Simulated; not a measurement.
Species: C2H2O, charge 0, singlet. C2H2O (SMILES C(#C)O).
B3LYP-D3(BJ)/def2-TZVP minimum from the program:
```xyz
5

C      1.3080    -0.1153    -0.1364
C      0.1216    -0.0059    -0.0156
O     -1.1689     0.1846     0.0722
H      2.3584    -0.2191    -0.2392
H     -1.5848    -0.5301     0.5735
```

Property: enthalpy of formation at 298 K (by atomisation, with harmonic B3LYP-D3(BJ) thermal terms and the atoms' measured values of the G2/97 table; no spin-orbit terms), in kcal/mol. UHF or UKS for unpaired electrons; spin-orbit terms are left out. CBS(X,Y): correlation extrapolated as X^-3, Hartree-Fock from the larger set (Q,5: extrapolated as (X+1)exp(-9√X)). A bracket is a step between two methods taken in the basis named. The functionals are non-relativistic, so their misses hold any scalar relativity. Double hybrids freeze cores in their MP2 part. '+ core + X2C': CCSD(T) terms for core correlation (cc-pwCVTZ) and scalar relativity (cc-pVTZ-DK). Where a partner has so few electrons that a lower coupled-cluster level is exact, that level stands in.

Measured: 22.2 kcal/mol, 92.7 kJ/mol (Active Thermochemical Tables 1.112 (ions: stationary electron), as tabulated in the package chemicals); atomic spin-orbit terms, which the calculations lack, would raise the computed values.

Q: How far off this value is PBE/def2-TZVPD, in which direction, and which of these levels come nearer: PBE0/def2-TZVPD, wB97M-V/def2-TZVPD, B2PLYP/def2-TZVPD, CCSD(T)/CBS(cc-pVQZ,cc-pV5Z) + core + X2C?

A: PBE gives 2.6 kcal/mol, 19.6 kcal/mol below it. Errors of the others: PBE0/def2-TZVPD -0.9; wB97M-V/def2-TZVPD 0.1; B2PLYP/def2-TZVPD 5.2; CCSD(T)/CBS(cc-pVQZ,cc-pV5Z) + core + X2C 0.0; CCSD(T)/CBS(cc-pVQZ,cc-pV5Z) + [CCSDT(Q) - CCSD(T)]/cc-pVTZ + core + X2C -0.2 kcal/mol. Nearer than PBE: PBE0/def2-TZVPD, wB97M-V/def2-TZVPD, B2PLYP/def2-TZVPD, CCSD(T)/CBS(cc-pVQZ,cc-pV5Z) + core + X2C, CCSD(T)/CBS(cc-pVQZ,cc-pV5Z) + [CCSDT(Q) - CCSD(T)]/cc-pVTZ + core + X2C.
